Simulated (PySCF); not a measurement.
A structure optimised at PBE0-D3(BJ)/def2-SVP (Å):
```
atom  x, y, z in Å
C1     2.5087    0.3924   -0.2837
C2     1.1478    0.0816    0.1101
C3     0.0041   -0.1797    0.4442
Si4   -1.7216   -0.5512    0.9037
P5    -3.2296    0.2411   -0.5902
H6     2.5242    1.0247   -1.1853
H7     3.0366    0.9323    0.5180
H8     3.0749   -0.5257   -0.5034
H9    -1.9152   -2.0289    0.9954
H10   -2.0381    0.0607    2.2284
H11   -2.5043   -0.2605   -1.7136
H12   -2.6126    1.5284   -0.6536
```

Charge 0, singlet.

(1) Read off the bonds between heavy atoms and their formal orders.

(2) Write the SMILES.

(3) Describe the place of each heavy atom.

(4) What is the arrangement about C1?

(5) What is the arrangement about C3?

Results:

(1) C1–C2 1.45 Å (single); C2–C3 1.22 Å (triple); C3–Si4 1.82 Å (single); Si4–P5 2.27 Å (single). Bonds to hydrogen (Å): C1–H6 1.10; C1–H7 1.10; C1–H8 1.10; Si4–H9 1.49; Si4–H10 1.49; P5–H11 1.43; P5–H12 1.43.

(2) `CC#C[SiH2]P`, C3H7PSi. Among its features: alkyne, Si–H bond and C–Si bond.

(3) C1: propargylic carbon; C2: alkyne carbon; C3: alkyne carbon; Si4: SiH2 silicon; P5: three-coordinate phosphorus.

(4) It has 4 neighbours (C2, H6, H7, H8) and is tetrahedral (angles from 107.9° to 111.0°).

(5) It has 2 neighbours (C2, Si4) and is linear (angle 178.5°).

The numbers are calculated, not measured.

Timing: the PBE0-D3(BJ)/def2-SVP geometry optimisation behind this (12 atoms in its input) took 20 s of wall time on one thread of Arm Neoverse V2, with a peak memory of 0.46 GiB. The host was shared with other jobs, which can slow a run.
